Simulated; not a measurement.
Q: All-electron atom: the einsteinium ion Es69+ in [Ar] 3d10 4s2. Calculated with a radial shooting solver on a logarithmic mesh with Libxc functionals: Dirac Kohn-Sham, BLYP, spin-unpolarised, spherical densities, finite nucleus; Fermi nuclear charge, rms radius 5.85 fm (estimated from 0.836 A^(1/3) + 0.57 fm).

Spin-orbit splittings of the eigenvalues, e(l+1/2) - e(l-1/2), with zeta = 2 splitting/(2l+1) and mean radii in bohr:

shell  occ.  splitting (eV)  zeta (eV)  <r> j=l-1/2  <r> j=l+1/2
2p        6               ?          ?      0.04014      0.05130
3p        6            1370      913.2       0.1204       0.1390
3d       10           271.0      108.4       0.1189       0.1243

Estimate the 2p splitting.

A: 5581 eV (zeta = 3720 eV).

Cost: the calculation behind this took 0.07 s on one thread (processor not recorded).
